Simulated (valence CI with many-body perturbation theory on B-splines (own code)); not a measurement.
# Which ion has this spectrum?

A relativistic CI+MBPT calculation for an atom or ion with 66 electrons gives these levels (cm⁻¹):

| J | Parity | E | g |
| --- | --- | --- | --- |
| 2 | even | 0 | 1.33 |
| 0 | even | 65986 |  |
| 2 | odd | 1438193 | 1.05 |
| 0 | odd | 1457759 |  |
| 1 | odd | 1466922 | 1.09 |
| 3 | odd | 1468862 | 1.08 |
| 4 | odd | 1863219 | 1.25 |
| 2 | odd | 1899478 | 1.23 |
| 3 | odd | 1972347 | 1.22 |
| 1 | odd | 1999667 | 1.07 |
| 1 | even | 2564698 | 1.50 |
| 2 | even | 2593018 | 1.16 |
| 2 | even | 2899880 | 0.78 |
| 0 | even | 2965593 |  |

The energies are calculated, and their last digits are not significant.

(1) Which is it?
A. Fl48+
B. Cn46+
C. Mc49+
D. Nh47+

## Answers

(1) C. Mc49+, ground level (5s^2 5p1/2^2 5p3/2^2) J=2.

The calculation behind this took 9.2 min of wall time on one thread of Intel Xeon at 2.3 GHz. The host was shared, so the time is rough.
